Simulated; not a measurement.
Relaxation of CH3F (start shape: seesaw, trans F/H). Method: PBE-D3(BJ)/def2-TZVP, restricted.

Input:
```yaml
crystal:
  periodic: [false, false, false]
  atoms:
    - { symbol: C, position_ang: [-0.1113, -0.1928, -0.0541] }
    - { symbol: F, position_ang: [-0.1113, -0.1928, 1.3295] }
    - { symbol: H, position_ang: [-0.1113, -0.1928, -1.1672] }
    - { symbol: H, position_ang: [1.0018, -0.1928, -0.0541] }
    - { symbol: H, position_ang: [-0.6679, 0.7712, -0.0541] }
basis:
  gaussian: { orbitals: def2-TZVP }
hamiltonian:
  xc: pbe
  dispersion: d3bj
magnetization:
  spin_polarized: false
relax:
  f_tol: 0.004
  max_steps: 150
  escape_saddle: false
```

Output:

```
[...]
integrals: 0.01 GiB planned
468 factors; their error is unknown
mean field: 0.14 GiB planned
mean field evaluation 1: about -3791.9489 eV, gradient 4.2e1 eV
mean field evaluation 2: about -3787.0680 eV, gradient 5.8e1 eV
mean field evaluation 4: about -3795.9131 eV, gradient 4.0e0 eV
mean field evaluation 8: about -3795.9389 eV, gradient 1.7e-1 eV
mean field evaluation 16: about -3795.9236 eV, gradient 1.0e-4 eV
mean field -3795.92360864 eV, -139.4976196481 hartree, gradient 4.2e-6 eV, S^2 0.000000; 0 other end points of the search recorded, 0 dependent functions left out
the calculation of the forces begins
reference -3795.92363574 eV, -139.4976206440 hartree; 9, 9 occupied and 71, 71 virtual orbitals, 468 factors
relax step   1: F+E_penalty+E_count = -3795.95862929 eV  Δ(F+E_penalty+E_count) = +0.000e0 eV  max|allowed force component| = 5.191e0 eV/Å  Δτ_max = 0.0000 Å  (27 SCF iters, accepted)
these checks for a lower state are left out or cut short: starts, cluster_reference, orbital_swaps, neighbouring_geometries, increment
integrals: 0.01 GiB planned
468 factors; their error is unknown
mean field: 0.14 GiB planned
mean field -3798.24716386 eV, -139.5830087274 hartree, gradient 8.1e-6 eV, S^2 0.000000; 0 other end points of the search recorded, 0 dependent functions left out
the calculation of the forces begins
reference -3798.24719061 eV, -139.5830097106 hartree; 9, 9 occupied and 71, 71 virtual orbitals, 468 factors
relax step   2: F+E_penalty+E_count = -3798.28206157 eV  Δ(F+E_penalty+E_count) = -2.323e0 eV  max|allowed force component| = 3.607e0 eV/Å  Δτ_max = 0.1975 Å  (32 SCF iters, accepted)
these checks for a lower state are left out or cut short: starts, cluster_reference, orbital_swaps, neighbouring_geometries, increment
integrals: 0.01 GiB planned
468 factors; their error is unknown
mean field: 0.14 GiB planned
mean field evaluation 32: about -3799.4151 eV, gradient 3.5e-3 eV
mean field -3799.41510918 eV, -139.6259299263 hartree, gradient 6.2e-6 eV, S^2 0.000000; 0 other end points of the search recorded, 0 dependent functions left out
the calculation of the forces begins
reference -3799.41513557 eV, -139.6259308962 hartree; 9, 9 occupied and 71, 71 virtual orbitals, 468 factors
relax step   3: F+E_penalty+E_count = -3799.45007993 eV  Δ(F+E_penalty+E_count) = -1.168e0 eV  max|allowed force component| = 2.568e0 eV/Å  Δτ_max = 0.1940 Å  (33 SCF iters, accepted)
these checks for a lower state are left out or cut short: starts, cluster_reference, orbital_swaps, neighbouring_geometries, increment
integrals: 0.01 GiB planned
468 factors; their error is unknown
mean field: 0.14 GiB planned
mean field -3799.94056781 eV, -139.6452401746 hartree, gradient 2.6e-5 eV, S^2 0.000000; 0 other end points of the search recorded, 0 dependent functions left out
the calculation of the forces begins
reference -3799.94059461 eV, -139.6452411597 hartree; 9, 9 occupied and 71, 71 virtual orbitals, 468 factors
relax step   4: F+E_penalty+E_count = -3799.97576840 eV  Δ(F+E_penalty+E_count) = -5.257e-1 eV  max|allowed force component| = 1.082e0 eV/Å  Δτ_max = 0.1995 Å  (32 SCF iters, accepted)
these checks for a lower state are left out or cut short: starts, cluster_reference, orbital_swaps, neighbouring_geometries, increment
integrals: 0.01 GiB planned
468 factors; their error is unknown
mean field: 0.14 GiB planned
mean field -3799.98092705 eV, -139.6467233494 hartree, gradient 4.3e-6 eV, S^2 0.000000; 0 other end points of the search recorded, 0 dependent functions left out
the calculation of the forces begins
reference -3799.98095336 eV, -139.6467243164 hartree; 9, 9 occupied and 71, 71 virtual orbitals, 468 factors
relax step   5: F+E_penalty+E_count = -3800.01608155 eV  Δ(F+E_penalty+E_count) = -4.031e-2 eV  max|allowed force component| = 1.416e-1 eV/Å  Δτ_max = 0.0334 Å  (29 SCF iters, accepted)
these checks for a lower state are left out or cut short: starts, cluster_reference, orbital_swaps, neighbouring_geometries, increment
integrals: 0.01 GiB planned
468 factors; their error is unknown
mean field: 0.14 GiB planned
mean field -3799.98124932 eV, -139.6467351928 hartree, gradient 4.2e-6 eV, S^2 0.000000; 0 other end points of the search recorded, 0 dependent functions left out
the calculation of the forces begins
reference -3799.98127572 eV, -139.6467361628 hartree; 9, 9 occupied and 71, 71 virtual orbitals, 468 factors
relax step   6: F+E_penalty+E_count = -3800.01640188 eV  Δ(F+E_penalty+E_count) = -3.203e-4 eV  max|allowed force component| = 4.842e-2 eV/Å  Δτ_max = 0.0039 Å  (29 SCF iters, accepted)
these checks for a lower state are left out or cut short: starts, cluster_reference, orbital_swaps, neighbouring_geometries, increment
integrals: 0.01 GiB planned
468 factors; their error is unknown
mean field: 0.14 GiB planned
mean field -3799.98139844 eV, -139.6467406729 hartree, gradient 4.2e-6 eV, S^2 0.000000; 0 other end points of the search recorded, 0 dependent functions left out
the calculation of the forces begins
reference -3799.98142483 eV, -139.6467416426 hartree; 9, 9 occupied and 71, 71 virtual orbitals, 468 factors
relax step   7: F+E_penalty+E_count = -3800.01655088 eV  Δ(F+E_penalty+E_count) = -1.490e-4 eV  max|allowed force component| = 1.082e-2 eV/Å  Δτ_max = 0.0029 Å  (29 SCF iters, accepted)
these checks for a lower state are left out or cut short: starts, cluster_reference, orbital_swaps, neighbouring_geometries, increment
integrals: 0.01 GiB planned
468 factors; their error is unknown
mean field: 0.14 GiB planned
mean field evaluation 64: about -3799.9963 eV, gradient 3.1e-1 eV
mean field -3799.98140413 eV, -139.6467408820 hartree, gradient 4.2e-6 eV, S^2 0.000000; 0 other end points of the search recorded, 0 dependent functions left out
the calculation of the forces begins
reference -3799.98143052 eV, -139.6467418517 hartree; 9, 9 occupied and 71, 71 virtual orbitals, 468 factors
relax step   8: F+E_penalty+E_count = -3800.01655636 eV  Δ(F+E_penalty+E_count) = -5.485e-6 eV  max|allowed force component| = 2.364e-4 eV/Å  Δτ_max = 0.0005 Å  (29 SCF iters, accepted)
integrals: 0.01 GiB planned
468 factors; their error is unknown
mean field: 0.14 GiB planned
mean field -3799.98140413 eV, -139.6467408820 hartree, gradient 4.2e-6 eV, S^2 0.000000; 1 other end points of the search recorded, 0 dependent functions left out
the calculation of the forces begins
reference -3799.98143052 eV, -139.6467418517 hartree; 9, 9 occupied and 71, 71 virtual orbitals, 468 factors
Total energy: -3800.01658275 eV, -139.6480336722 hartree
Atom 0 at     0.015968     0.027659    -0.055705 Å, force    -0.000137    -0.000236     0.000080 eV/Å
Atom 1 at    -0.330966    -0.573274     1.154461 Å, force    -0.000009    -0.000016    -0.000045 eV/Å
Atom 2 at    -0.346228    -0.599705    -0.883729 Å, force     0.000117     0.000203     0.000168 eV/Å
Atom 3 at     1.110840     0.122212    -0.107515 Å, force     0.000108    -0.000029    -0.000102 eV/Å
Atom 4 at    -0.449614     1.023108    -0.107513 Å, force    -0.000079     0.000079    -0.000102 eV/Å
Dipole moment:     0.090899     0.157448    -0.317063 e Å
```

Vibrations at the relaxed geometry, end of the output:

```
integrals: 0.01 GiB planned
468 factors; their error is unknown
mean field: 0.14 GiB planned
mean field -3799.98138534 eV, -139.6467401914 hartree, gradient 8.2e-7 eV, S^2 0.000000; 0 other end points of the search recorded, 0 dependent functions left out
the calculation of the forces begins
reference -3799.98141156 eV, -139.6467411548 hartree; 9, 9 occupied and 71, 71 virtual orbitals, 468 factors
Total energy: -3800.01657957 eV, -139.6480335554 hartree
Atom 0 at     0.015968     0.027659    -0.055705 Å, force    -0.000119    -0.000206     0.000012 eV/Å
Atom 1 at    -0.330966    -0.573274     1.154461 Å, force    -0.000035    -0.000060     0.000029 eV/Å
Atom 2 at    -0.346228    -0.599705    -0.883729 Å, force     0.000113     0.000196     0.000169 eV/Å
Atom 3 at     1.110840     0.122212    -0.107515 Å, force     0.000114    -0.000019    -0.000105 eV/Å
Atom 4 at    -0.449614     1.023108    -0.107513 Å, force    -0.000074     0.000090    -0.000105 eV/Å
Dipole moment:     0.090899     0.157448    -0.317063 e Å
Vibrations: 1029.79 1152.35 1152.36 1433.35 1439.04 1439.05 2955.87 3039.24 3039.35 cm⁻¹, zero-point energy 1.034053 eV
```

Outcome: the intended bonds are there, in a shape that is tetrahedral; minimum. Bonds are judged by distance (1.2 times the sum of covalent radii, 1.32 for bridging hydrogen, 1.5 where pieces are held stiffly; atoms across a flat four-ring of two O, N, S or halogen bridges, and doubly bridged s-block atoms, are not joined).
